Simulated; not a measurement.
Results of a calculation; reference values are marked as such.
At2+, 83 electrons, occupied as [Hg] 6p3. Code: a radial shooting solver on a logarithmic mesh with Libxc functionals. Model: Dirac Kohn-Sham, OLYP, spin-unpolarised, spherical densities, point nucleus; open shells fill j = l - 1/2 first.

Spin-orbit splittings of the eigenvalues, e(l+1/2) - e(l-1/2), with zeta = 2 splitting/(2l+1) and mean radii in bohr:

shell  occ.  splitting (eV)  zeta (eV)  <r> j=l-1/2  <r> j=l+1/2
2p        6            2600       1733      0.05196      0.06126
3p        6           586.4      390.9       0.1559       0.1728
3d       10           123.4      49.37       0.1497       0.1548
4p        6           146.6      97.76       0.3631       0.3981
4d       10           27.37      10.95       0.3997       0.4107
4f       14           6.527      1.865       0.4142       0.4201
5p        6           29.96      19.97       0.8338       0.9193
5d       10           3.963      1.585        1.096        1.132
6p        3           3.779      2.519        2.184        2.445

The run behind this took 0.26 s of wall time on one thread (processor not recorded).
